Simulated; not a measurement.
Compare A (`BCN[SiH2]C`) with its isomer B (`CB(C)N[SiH3]`).

Gas-phase electronic energies from the program, PBE0-D4/def2-TZVP geometries. CBS: MP2 limit from def2 TZ/QZ plus the TZ coupled-cluster correction, frozen cores. DFT in def2-TZVPP. B3LYP here is the variant with VWN-RPA as its local correlation; programs differ in this. Each species was taken in one conformer, which may not be the lowest.

A:

Z-matrix (Å, degrees):
```
C
N 1 1.443
B 1 1.544 2 118.3
H 1 1.113 2 112.7 3 -119.6
H 1 1.103 2 111.5 3 125.7
Si 2 1.719 1 124.4 3 171.9
H 2 1.006 1 113.9 3 11.4
H 3 1.200 1 121.8 2 -6.1
H 3 1.197 1 118.7 2 176.0
C 6 1.867 2 111.8 1 62.9
H 6 1.497 2 112.1 1 -57.5
H 6 1.488 2 106.0 1 -175.7
H 10 1.092 6 111.1 2 60.2
H 10 1.093 6 110.4 2 -179.4
H 10 1.093 6 111.1 2 -60.3
```

B:

```xyz
15

C    -0.149    0.062    2.129
B     0.087    0.062    0.571
C     1.481    0.508   -0.017
N    -0.950   -0.345   -0.301
Si   -0.910   -0.411   -2.038
H     0.660   -0.459    2.652
H    -1.096   -0.385    2.442
H    -0.128    1.090    2.508
H     1.841    1.421    0.468
H     1.504    0.675   -1.097
H     2.230   -0.262    0.206
H    -1.814   -0.640    0.131
H    -2.232   -0.920   -2.487
H    -0.677    0.929   -2.637
H     0.154   -1.325   -2.531
```

Task: Which is lower in electronic energy at CCSD(T)/CBS, and by how much? (Best estimate.)

Result: The calculation gave: B, by 222.8 kJ/mol.

Task: Give E(B) − E(A) in kJ/mol with B3LYP, ωB97M-V, B2PLYP, MP2/def2-TZVPP, B3LYP-D4, PBE-D4, CCSD/def2-TZVPP. (Estimate.)

Result: Computed: B3LYP -218.4, ωB97M-V -220.6, B2PLYP -222.0, MP2/def2-TZVPP -227.4, B3LYP-D4 -220.4, PBE-D4 -219.7, CCSD/def2-TZVPP -223.0. None reverses the order clearly.

Largest T1 diagnostic: 0.011.

In def2-TZVPP, CCSD(T) changes the Hartree–Fock value by −10.9 kJ/mol (the triples alone add −1.7 kJ/mol) and MP2 changes it by −13.6 kJ/mol.

Wall times of runs on species here (15 atoms): PBE0-D4/def2-TZVPP single point (2 runs), 3.9 s each; PBE-D4/def2-TZVPP single point (2 runs), 3.8 to 4.1 s each; B97M-V/def2-TZVPP single point, 10 s; wB97M-V/def2-TZVPP single point (2 runs), 14 to 16 s each; PBE0-D4/def2-TZVP vibrational analysis, 4.8 min; CCSD(T)/def2-TZVPP single point (2 runs), 10 to 18 min each. They ran on 4 threads of Arm Neoverse V1 (where recorded). Some hosts were shared, so the times are rough. The program was a development build.
